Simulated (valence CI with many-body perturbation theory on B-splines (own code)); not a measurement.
## Forbidden lines of Fr¹⁵⁺

Method: configuration interaction combined with many-body perturbation theory (CI+MBPT): four valence electrons over a frozen Dirac-Fock core [Xe] 4f14, radial functions for each j: 9 s, 9 p, 10 d, 8 f, 5 g, 3 h, 1 i, with the one-electron correlation potential Σ1, the two-electron term Σ2, the three-electron term Σ3, Breit, model QED; selected CI, second order for the rest (own B-spline code, finite nucleus).

No measured levels were compared; by estimate terms of the open shell hold to 2 to 4 % of their energy, and close levels can change places. The list stops below the first excitations out of the core. Only levels of the ground parity were solved; by the run's estimate the other parity begins above the list, which can be wrong where configurations are misplaced.

Lines 1 to 50 of 120 in falling wavelength, among levels below 63.231 eV, chosen from the decays that carry over 1 % of a level's rate. Wavelengths and rates use the calculated energies, so an error of 2000 cm⁻¹ moves a line at 4627 nm by 93 % and its rate by three times that or more. Electric multipoles are in the length gauge, E1 and E2 with the static RPA response of the core. S is in atomic units (e²a₀⁴ for E2 and M2, e²a₀⁶ for E3), for M1 in squared Bohr magnetons. Weak lines are less certain than strong ones. Lines between different terms over intervals too small for the method are left out, as are lines whose strength nearly cancels. Intervals below about 2000 cm⁻¹, as at the head of this list, are uncertain by tens of per cent. The highest levels of a list are the least certain.

Levels are named by their leading jj configuration (3d3/2^4 stands for four electrons in 3d with j = 3/2), which in mixed levels can hold well under half, so a name can repeat and another be missing. Letters in brackets count levels of one name in rising energy.

```
λ vac (nm)                      Upper                      Lower  Type   A (s⁻¹)  S (a.u.)
      4627        (5d3/2^3 5d5/2) J=4        (5d3/2^3 5d5/2) J=2    E2  4.10e-08  6.99e-02
      2363        (5d3/2^3 5d5/2) J=3        (5d3/2^3 5d5/2) J=4    M1  8.80e-01  3.02e+00
      1876      (5d3/2^2 5d5/2^2) J=6      (5d3/2^2 5d5/2^2) J=5    M1  1.26e+00  4.00e+00
      1564        (5d3/2^3 5d5/2) J=3        (5d3/2^3 5d5/2) J=2    M1  5.44e+00  5.41e+00
      1096  (5d3/2^2 5d5/2^2) J=2 [b]      (5d3/2^2 5d5/2^2) J=1    M1  7.28e+00  1.78e+00
     578.0        (5d3/2^3 5d5/2) J=2        (5d3/2^3 5d5/2) J=1    M1  1.43e+02  5.12e+00
     568.2      (5d3/2^2 5d5/2^2) J=1  (5d3/2^2 5d5/2^2) J=0 [a]    M1  7.43e+01  1.52e+00
     531.6  (5d3/2^2 5d5/2^2) J=4 [b]  (5d3/2^2 5d5/2^2) J=3 [a]    M1  5.68e+01  2.85e+00
     493.8  (5d3/2^2 5d5/2^2) J=2 [d]  (5d3/2^2 5d5/2^2) J=2 [c]    M1  4.99e+01  1.11e+00
     467.1  (5d3/2^2 5d5/2^2) J=4 [b]  (5d3/2^2 5d5/2^2) J=4 [a]    M1  1.08e+01  3.68e-01
     463.0  (5d3/2^2 5d5/2^2) J=4 [c]  (5d3/2^2 5d5/2^2) J=3 [b]    M1  3.43e+01  1.14e+00
     455.4    (5d3/2 5d5/2^3) J=3 [c]    (5d3/2 5d5/2^3) J=2 [a]    M1  8.58e+01  2.10e+00
     450.6  (5d3/2^2 5d5/2^2) J=2 [b]  (5d3/2^2 5d5/2^2) J=2 [a]    M1  7.14e+01  1.21e+00
     430.9    (5d3/2 5d5/2^3) J=3 [b]    (5d3/2 5d5/2^3) J=3 [a]    M1  6.04e+01  1.25e+00
     390.8    (5d3/2 5d5/2^3) J=1 [b]        (5d3/2 5d5/2^3) J=0    M1  9.86e+01  6.54e-01
     306.0  (5d3/2^2 5d5/2^2) J=4 [a]        (5d3/2^3 5d5/2) J=3    M1  2.02e+02  1.93e+00
     300.4  (5d3/2^2 5d5/2^2) J=4 [c]      (5d3/2^2 5d5/2^2) J=5    M1  7.11e+01  6.43e-01
     292.0    (5d3/2 5d5/2^3) J=3 [a]  (5d3/2^2 5d5/2^2) J=4 [b]    M1  1.44e+02  9.32e-01
     290.1  (5d3/2^2 5d5/2^2) J=0 [b]    (5d3/2 5d5/2^3) J=1 [a]    M1  2.01e+02  1.82e-01
     283.4  (5d3/2^2 5d5/2^2) J=3 [a]        (5d3/2^3 5d5/2) J=3    M1  9.69e+02  5.73e+00
     283.3    (5d3/2 5d5/2^3) J=1 [b]    (5d3/2 5d5/2^3) J=1 [a]    M1  7.88e+01  1.99e-01
     282.6    (5d3/2 5d5/2^3) J=2 [a]  (5d3/2^2 5d5/2^2) J=2 [c]    M1  2.64e+02  1.10e+00
     270.9  (5d3/2^2 5d5/2^2) J=4 [a]        (5d3/2^3 5d5/2) J=4    M1  1.39e+03  9.20e+00
     269.6    (5d3/2 5d5/2^3) J=3 [c]  (5d3/2^2 5d5/2^2) J=2 [d]    M1  8.55e+01  4.35e-01
     269.6    (5d3/2 5d5/2^3) J=1 [b]  (5d3/2^2 5d5/2^2) J=2 [d]    M1  6.61e+02  1.44e+00
     267.5        (5d3/2^3 5d5/2) J=1              (5d3/2^4) J=0    M1  1.50e+03  3.18e+00
     263.1    (5d3/2 5d5/2^3) J=3 [b]  (5d3/2^2 5d5/2^2) J=2 [c]    M1  4.68e+01  2.21e-01
     260.6  (5d3/2^2 5d5/2^2) J=2 [d]  (5d3/2^2 5d5/2^2) J=2 [b]    M1  1.36e+02  4.45e-01
     253.0  (5d3/2^2 5d5/2^2) J=2 [d]  (5d3/2^2 5d5/2^2) J=3 [b]    M1  8.71e+01  2.61e-01
     252.5  (5d3/2^2 5d5/2^2) J=2 [a]        (5d3/2^3 5d5/2) J=2    M1  6.50e+02  1.94e+00
     248.9    (5d3/2 5d5/2^3) J=1 [a]  (5d3/2^2 5d5/2^2) J=2 [b]    M1  2.93e+02  5.02e-01
     248.6    (5d3/2 5d5/2^3) J=3 [c]    (5d3/2 5d5/2^3) J=4 [a]    M1  3.19e+02  1.27e+00
     248.0  (5d3/2^2 5d5/2^2) J=2 [c]  (5d3/2^2 5d5/2^2) J=2 [a]    M1  1.53e+02  4.33e-01
     246.5  (5d3/2^2 5d5/2^2) J=4 [c]  (5d3/2^2 5d5/2^2) J=3 [a]    M1  1.11e+02  5.55e-01
     240.0  (5d3/2^2 5d5/2^2) J=3 [a]        (5d3/2^3 5d5/2) J=2    M1  7.94e+02  2.85e+00
     236.3        (5d3/2 5d5/2^3) J=5  (5d3/2^2 5d5/2^2) J=4 [b]    M1  8.79e+02  4.73e+00
     235.8    (5d3/2 5d5/2^3) J=2 [b]    (5d3/2 5d5/2^3) J=1 [a]    M1  1.49e+02  3.61e-01
     231.7  (5d3/2^2 5d5/2^2) J=4 [c]  (5d3/2^2 5d5/2^2) J=4 [a]    M1  1.08e+03  4.48e+00
     213.7      (5d3/2^2 5d5/2^2) J=5        (5d3/2^3 5d5/2) J=4    M1  9.36e+02  3.73e+00
     208.0    (5d3/2 5d5/2^3) J=4 [a]      (5d3/2^2 5d5/2^2) J=5    M1  1.68e+02  5.05e-01
     206.1        (5d3/2 5d5/2^3) J=5      (5d3/2^2 5d5/2^2) J=6    M1  4.96e+02  1.77e+00
     202.9    (5d3/2 5d5/2^3) J=1 [a]      (5d3/2^2 5d5/2^2) J=1    M1  1.31e+03  1.22e+00
     201.4    (5d3/2 5d5/2^3) J=2 [b]    (5d3/2 5d5/2^3) J=3 [a]    M1  3.55e+02  5.37e-01
     196.9        (5d3/2 5d5/2^3) J=6      (5d3/2^2 5d5/2^2) J=6    M1  1.03e+03  3.78e+00
     191.9      (5d3/2^2 5d5/2^2) J=6        (5d3/2^3 5d5/2) J=4    E2  3.72e-01  1.12e-01
     190.9  (5d3/2^2 5d5/2^2) J=0 [a]        (5d3/2^3 5d5/2) J=1    M1  5.69e+03  1.47e+00
     189.9      (5d3/2^2 5d5/2^2) J=1        (5d3/2^3 5d5/2) J=2    M1  2.36e+03  1.80e+00
     188.5    (5d3/2 5d5/2^3) J=3 [a]  (5d3/2^2 5d5/2^2) J=3 [a]    M1  2.04e+03  3.55e+00
     186.9    (5d3/2 5d5/2^3) J=2 [a]  (5d3/2^2 5d5/2^2) J=2 [b]    M1  9.24e+02  1.12e+00
     185.7        (5d3/2 5d5/2^3) J=5      (5d3/2^2 5d5/2^2) J=5    M1  7.48e+02  1.95e+00
```

The calculation behind this took 3.1 min on one thread of Intel Xeon Platinum 8488C (Sapphire Rapids). The host was shared with other jobs, which can slow a run.
